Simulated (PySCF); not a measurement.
**Mayer bond orders and bond lengths**

Compound: Zr(CCH)4, C8H4Zr (singlet state).
Structure used (PBE0-D3(BJ)/def2-SVP), in Å, numbered top down from 1:
```xyz
13
C8H4Zr angstrom
Zr    -0.0240    0.0010    0.0019
C      0.0099   -0.0113    2.1721
C      0.0435   -0.0186    3.3996
H      0.0762   -0.0256    4.4764
C      2.0186   -0.0110   -0.7273
C      3.1767   -0.0179   -1.1356
H      4.1933   -0.0262   -1.4922
C     -1.0379    1.7849   -0.7092
C     -1.5996    2.8010   -1.1094
H     -2.0916    3.6922   -1.4619
C     -1.0415   -1.7727   -0.7268
C     -1.6012   -2.7814   -1.1481
H     -2.0917   -3.6666   -1.5173
```

Bond orders from the PBE0/pcSseg-1 (def2-TZVP on Zr) density (PySCF). Geometry: PBE0-D3(BJ)/def2-SVP; no solvent, vibrations or thermal averaging. Atoms past krypton carry effective core potentials; spin–orbit coupling is left out.

(1) Set the Mayer orders of the bonds between heavy atoms beside their lengths.

(2) And the bonds to hydrogen?

(3) Sum the orders of all bonds at each heavy atom with more than one neighbour.

Answers

(1) 
```csv
bond,length (Å),Mayer order
Zr1–C2,2.170,0.708
Zr1–C5,2.169,0.711
Zr1–C8,2.172,0.707
Zr1–C11,2.171,0.707
C2–C3,1.228,2.609
C5–C6,1.228,2.606
C8–C9,1.228,2.610
C11–C12,1.228,2.609
```

(2) C–H: 1.08 (4 bonds).

(3) Zr1 2.833, C2 3.317, C3 3.692, C5 3.317, C6 3.689, C8 3.317, C9 3.693, C11 3.316, C12 3.692. Orders between atoms that aren't bonded are not in these sums.

The Mayer order sums products of elements of PS (density times overlap matrix) between the two atoms' basis functions, so it depends on the basis set.

Timing: the PBE0/pcSseg-1 Zr:def2-TZVP NMR shielding run behind this (13 atoms in its input) took 1.8 min (wall time) on one thread of Intel Xeon at 2.5 GHz, with a peak memory of 1.1 GiB. The host was shared, so the time is rough.
